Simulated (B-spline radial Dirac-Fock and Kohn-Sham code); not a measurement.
Level of theory: configuration-average Dirac-Fock orbitals; a radial B-spline solver.

**Question.** This computed X-ray form factor belongs to an atom or ion in its tabulated ground configuration. Which?

| sin θ/λ (Å⁻¹) | f₀ |
| --- | --- |
| 0.15 | 7.996 |
| 0.3 | 7.985 |
| 0.9 | 7.870 |
| 1 | 7.840 |
| 1.1 | 7.807 |
| 1.4 | 7.691 |
| 2 | 7.388 |
| 5 | 5.097 |
| 6 | 4.321 |

**Answer.** Th⁸²⁺, with 8 electrons in [He] 2s2 2p4. f₀ tends to the number of electrons as s goes to zero, which the first rows give only roughly, and the rate of fall reflects the nuclear charge, 90.

**Question.** This computed X-ray form factor belongs to an atom or ion in its tabulated ground configuration. Which?

```
sin θ/λ (Å⁻¹)      f₀
         0.05  61.834
          0.1  61.342
         0.25  58.087
         0.35  54.736
          0.5  48.700
          1.4  20.892
            2  15.148
          2.5  12.508
            5   5.174
```

**Answer.** Tl¹⁹⁺, with 62 electrons in [Kr] 4d10 4f14 5s2. f₀ tends to the number of electrons as s goes to zero, which the first rows give only roughly, and the rate of fall reflects the nuclear charge, 81.

**Question.** This computed X-ray form factor belongs to an atom or ion in its tabulated ground configuration. Which?

```
sin θ/λ (Å⁻¹)      f₀
          0.1  41.850
          0.4  39.710
          1.1  28.954
          1.4  24.332
          1.6  21.739
          1.8  19.585
          3.5  10.366
            4   8.624
            6   5.061
```

**Answer.** Pa⁴⁹⁺, with 42 electrons in [Kr] 4d6. f₀ tends to the number of electrons as s goes to zero, which the first rows give only roughly, and the rate of fall reflects the nuclear charge, 91.
